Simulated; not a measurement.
The same redistribution along the group O, S, Se.

Calculated with an electronic-structure code (gas phase, PBE0-D4/def2-TZVP geometries, no zero-point term in ΔE). CCSD(T)/CBS is the MP2 limit (def2-TZVPP, def2-QZVPP) plus CCSD(T) − MP2 in def2-TZVPP, frozen cores. This one scheme is used for every species. DFT in def2-TZVPP. B3LYP here is the variant with VWN-RPA as its local correlation; programs differ in this. For Se outer-core shells are correlated without core-valence functions, which leaves a few kJ/mol of doubt a bond. Scalar relativity is left out up to krypton. One conformer a species, not always the lowest.

| reaction | PBE-D4 (eV) | r2SCAN-D4 (eV) | B3LYP-D4 (eV) | PBE0-D4 (eV) | CCSD(T)/CBS(def2) (eV) |
| --- | --- | --- | --- | --- | --- |
| `C#CO[SiH3]` + `BCC#C` → `C#CO` + `BC([SiH3])C#C` | 0.60 | 0.72 | 0.79 | 0.66 | 0.77 |
| `C#CS[SiH3]` + `BCC#C` → `C#CS` + `BC([SiH3])C#C` | 0.43 | 0.45 | 0.46 | 0.46 | 0.46 |
| `C#C[Se][SiH3]` + `BCC#C` → `C#C[SeH]` + `BC([SiH3])C#C` | 0.47 | 0.49 | 0.50 | 0.50 | 0.51 |

Largest T1 diagnostic: 0.013, for `C#CS`.

Wall-clock times of runs on species here: CCSD(T)/def2-QZVPP single point (2 runs), 33 s to 2.2 min each. They ran on 2 to 4 threads of Arm Neoverse V2 (where recorded). Some shared hosts; development build.
